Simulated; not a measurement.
The numbers below are computed, except where a source is named.
Species: Fr0.125+. Configuration: [Hg] 6p(up 3, down 2.875) 7s1 (fractional occupations, a model configuration). Level of theory: scalar-relativistic Kohn-Sham, PBE, spin-polarised, spherical densities, finite nucleus; open shells are filled with parallel spins first (spin-orbit coupling, left out, can overturn this in heavy ions); Fermi nuclear charge, rms radius 5.6951 fm (a radial shooting solver on a logarithmic mesh with Libxc functionals).

Radial electron density D(r) = 4 pi r^2 rho(r):

| r (bohr) | D(r) (e/bohr) | spin D(r) |
|---|---|---|
| 0.0006781 | 9.578 | 0.000120 |
| 0.0008021 | 12.17 | 0.000152 |
| 0.0009413 | 15.22 | 0.000189 |
| 0.001114 | 19.16 | 0.000237 |
| 0.001307 | 23.73 | 0.000291 |
| 0.001546 | 29.51 | 0.000359 |
| 0.001814 | 36.05 | 0.000434 |
| 0.002129 | 43.67 | 0.000518 |
| 0.002518 | 52.85 | 0.000616 |
| 0.002955 | 62.64 | 0.000715 |
| 0.003496 | 73.82 | 0.000819 |
| 0.004102 | 84.93 | 0.000910 |
| 0.004853 | 96.50 | 0.000986 |
| 0.005695 | 106.7 | 0.00103 |
| 0.006683 | 115.1 | 0.00103 |
| 0.007905 | 121.2 | 0.000971 |
| 0.009277 | 123.6 | 0.000870 |
| 0.01097 | 122.3 | 0.000734 |
| 0.01288 | 118.3 | 0.000626 |
| 0.01523 | 112.9 | 0.000616 |
| 0.01788 | 109.4 | 0.000798 |
| 0.02098 | 110.4 | 0.00124 |
| 0.02482 | 118.7 | 0.00197 |
| 0.02912 | 133.0 | 0.00278 |
| 0.03445 | 151.1 | 0.00338 |
| 0.04043 | 164.4 | 0.00329 |
| 0.04782 | 167.6 | 0.00226 |
| 0.05612 | 158.6 | 0.000723 |
| 0.06586 | 143.3 | -0.000341 |
| 0.07791 | 132.7 | 0.000400 |
| 0.09143 | 136.3 | 0.00315 |
| 0.1082 | 151.0 | 0.00625 |
| 0.1269 | 159.7 | 0.00642 |
| 0.1501 | 148.3 | 0.00286 |
| 0.1762 | 121.0 | -0.000164 |
| 0.2068 | 98.00 | 0.00238 |
| 0.2446 | 95.66 | 0.00985 |
| 0.287 | 107.2 | 0.0127 |
| 0.3395 | 109.9 | 0.00588 |
| 0.3984 | 92.17 | -0.000111 |
| 0.4713 | 63.44 | 0.00811 |
| 0.5531 | 43.30 | 0.0245 |
| 0.6491 | 34.93 | 0.0283 |
| 0.7678 | 31.43 | 0.0119 |
| 0.901 | 26.28 | 0.000162 |
| 1.066 | 18.76 | 0.0190 |
| 1.251 | 12.63 | 0.0575 |
| 1.48 | 8.794 | 0.0830 |
| 1.736 | 6.793 | 0.0763 |
| 2.038 | 5.202 | 0.0601 |
| 2.41 | 3.517 | 0.0725 |
| 2.829 | 2.109 | 0.125 |
| 3.346 | 1.103 | 0.196 |
| 3.927 | 0.5960 | 0.244 |
| 4.645 | 0.3542 | 0.251 |
| 5.451 | 0.2355 | 0.211 |
| 6.397 | 0.1470 | 0.143 |
| 7.567 | 0.07560 | 0.0751 |
| 8.88 | 0.03258 | 0.0325 |
| 10.5 | 0.01025 | 0.0102 |
| 12.33 | 0.002465 | 0.00246 |
| 14.58 | 0.0003726 | 0.000373 |

D(r) has 4 maxima, at r = 0.00958, 0.0459, 0.127, 0.321 bohr, and minima at 0.0189, 0.0811, 0.228 bohr, inside which lie 1.86, 10.91, 30.04 electrons.

The calculation behind this took 0.41 s (wall time) on one thread (processor not recorded).
